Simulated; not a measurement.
Input:

Input:
```yaml
crystal:
  periodic: [false, false, false]
  atoms:
    - {symbol: C, position_ang: [1.58735532, 1.00250970, 0.74862223]}
    - {symbol: C, position_ang: [0.60003846, 0.34711470, 0.36065882]}
    - {symbol: C, position_ang: [-0.51716083, -0.45249610, 0.06311566]}
    - {symbol: O, position_ang: [-1.14520493, -0.53716195, -0.99400345]}
    - {symbol: H, position_ang: [-0.85975827, -1.08547426, 0.91764740]}
basis:
  gaussian:
    orbitals: aug-cc-pVDZ
total_charge: -1
magnetization: {spin_polarized: false}
correlation: {method: ccsd_t, electrons: outside_noble_gas}
output: {forces: true}
```

Question: What final total energy does it print?

Answer: -189.61219 Eh (CCSD(T)/aug-cc-pVDZ). The basis has 101 functions. The run takes about 30 core-seconds (a rough figure).

It need not be the lowest isomer of its formula. Whether it binds its extra electron was not tested at this geometry.
